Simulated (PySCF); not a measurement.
One of the candidates below gave these computed data.

All candidates are C8H9N.

- Polarisability: 100.5 au [PBE0/def2-SVPD]
- Rotational structure: rotational constants A, B, C: 2.988, 1.490, 1.011 GHz [GFN2-xTB]
- Dipole: 1.82 D [PBE0/def2-SVPD]
- NMR, other nuclei: isotropic shieldings of nuclei other than C and H, by class: 190 (1 N) ppm [GIAO PBE0/pcSseg-1]
- 13C NMR: chemical shifts (computed TMS as zero) by class: 142.9 (1 C), 136.7 (1 C), 134.7 (1 C), 120.3 (1 C), 108.8 (1 C), 107.5 (1 C), 33.5 (1 C), 22.3 (1 C) ppm [GIAO PBE0/pcSseg-1]
- 1H NMR: chemical shifts (computed TMS as zero) by class: 7.24 (1 H), 6.93 (1 H), 6.45 (1 H), 3.39 (2 H), 3.14 (3 H), 3.00 (1 H) ppm [GIAO PBE0/pcSseg-1]
- Triplet: lowest triplet excitation (Tamm–Dancoff): 3.87 eV [TDA PBE0/def2-SVPD]
- UV, strongest line: among the 6 lowest singlet transitions: S5 at 6.13 eV (202 nm, f = 0.276) [TDDFT PBE0/def2-SVPD]

Gas-phase values; electronic properties from PySCF, density fitting. Levels stand in brackets. Geometry: GFN2-xTB, one conformer, isolated molecule. Each NMR value is the plain mean over a class of atoms that symmetry, rotation or inversion makes alike.

Task: Which candidate is it?
A. `C=C(C)c1ccccn1`
B. `C/C=N\c1ccccc1`
C. `[H]/N=C/[C@@H]1[C@H]2[C@H](C)[C@@]21C#C`
D. `CNc1cccc2c1C2`
E. `C=C1C[C@H](CC#N)C1=C`

Result: D. It is `CNc1cccc2c1C2`. Numbering: `[CH3:1][NH:2][c:3]1[cH:4][cH:5][cH:6][c:7]2[c:8]1[CH2:9]2`. Its formula, C8H9N, gives 5 degrees of unsaturation: 2 rings and 3 π bonds in the structure found (Kekulé form). 8 carbons fall into 8 classes; from least to most shielded: aromatic carbon bearing nitrogen [C3] (142.9 ppm), aromatic CH carbon [C5] (136.7 ppm), substituted aromatic carbon [C7] (134.7 ppm), aromatic CH carbon [C4] (120.3 ppm), substituted aromatic carbon [C8] (108.8 ppm), aromatic CH carbon [C6] (107.5 ppm), N-methyl carbon [C1] (33.5 ppm), benzylic-type carbon [C9] (22.3 ppm). Hydrogen classes from least to most shielded: 1 H on an aromatic CH carbon, C5 (7.24 ppm), 1 H on an aromatic CH carbon, C6 (6.93 ppm), 1 H on an aromatic CH carbon, C4 (6.45 ppm), 2 H on a benzylic-type carbon, C9 (3.39 ppm), 3 H on an N-methyl carbon, C1 (3.14 ppm, a mean of values up to 0.6 ppm apart in this geometry), 1 H on an aniline-type nitrogen, N2 (3.00 ppm). The other shieldings belong to: 190 ppm, aniline-type nitrogen [N2]. The optimised geometry has point group C1 and is an asymmetric top.

The others, at the same levels:
- `C=C(C)c1ccccn1` fails: its computed 13C shifts are 161.4 (1 C), 154.7 (1 C), 153.6 (1 C), 141.4 (1 C), 126.7 (1 C), 123.1 (1 C), 118.7 (1 C), 25.3 (1 C) ppm, 1H shifts are 8.93 (1 H), 8.08 (1 H), 7.91 (1 H), 7.25 (1 H), 6.18 (1 H), 5.80 (1 H), 2.41 (3 H) ppm and rotational constant A is 3.700 GHz (against 2.988 GHz).
- `C=C1C[C@H](CC#N)C1=C` fails: its computed 13C shifts are 156.7 (1 C), 151.3 (1 C), 124.4 (1 C), 114.6 (1 C), 113.5 (1 C), 38.2 (1 C), 35.8 (1 C), 23.2 (1 C) ppm, 1H shifts are 6.01 (1 H), 5.84 (1 H), 5.81 (1 H), 5.26 (1 H), 3.08 (1 H), 2.95 (1 H), 2.38 (1 H), 2.17 (1 H), 2.13 (1 H) ppm and lowest triplet excitation (Tamm–Dancoff) is 2.90 eV (against 3.87 eV).
- `C/C=N\c1ccccc1` fails: it has 6 carbon classes against 8; its computed 13C shifts are 163.9 (1 C), 155.7 (1 C), 134.5 (2 C), 126.9 (1 C), 121.4 (2 C), 20.9 (1 C) ppm, 1H shifts are 7.90 (1 H), 7.60 (2 H), 7.23 (1 H), 6.81 (2 H), 1.88 (3 H) ppm and rotational constant A is 3.763 GHz (against 2.988 GHz).
- `[H]/N=C/[C@@H]1[C@H]2[C@H](C)[C@@]21C#C` fails: its computed 13C shifts are 172.7 (1 C), 83.8 (1 C), 80.6 (1 C), 55.1 (1 C), 43.5 (1 C), 25.2 (1 C), 15.7 (1 C), 12.9 (1 C) ppm, 1H shifts are 10.95 (1 H), 7.94 (1 H), 2.35 (1 H), 1.78 (1 H), 1.74 (1 H), 1.26 (3 H), 1.17 (1 H) ppm and rotational constant A is 2.535 GHz (against 2.988 GHz).

Each candidate is one conformer, not necessarily the lowest. Dipoles, sizes and rotational constants follow the conformer. The torsions of the flexible species, by atom-mapped SMILES:
- `[CH3:1][NH:2][c:3]1[cH:4][cH:5][cH:6][c:7]2[c:8]1[CH2:9]2`: C1–N2–C3–C4 163°
- `[CH2:1]=[C:2]([CH3:3])[c:4]1[cH:5][cH:6][cH:7][cH:8][n:9]1`: C1–C2–C4–C5 5°
- `[CH2:1]=[C:2]1[CH2:3][C@H:4]([CH2:5][C:6]#[N:7])[C:8]1=[CH2:9]`: C3–C4–C5–C6 -175°
- `[CH3:1]/[CH:2]=[N:3]\[c:4]1[cH:5][cH:6][cH:7][cH:8][cH:9]1`: C2–N3–C4–C5 -76°
- `[H]/[N:2]=[CH:3]/[C@@H:4]1[C@H:5]2[C@H:6]([CH3:7])[C@:8]12[C:9]#[CH:10]`: N2–C3–C4–C5 -147°

Wall times with 18 atoms in the input: PBE0/pcSseg-1 NMR shielding (5 runs), 25 s to 2.6 min each; TDDFT PBE0/def2-SVPD (2 runs), 64 to 90 s each. They ran on one thread of Arm Neoverse V1 or Intel Xeon at 2.5 GHz (where recorded). The times give a sense of scale, and aren't a controlled comparison. Some hosts were shared with other jobs.
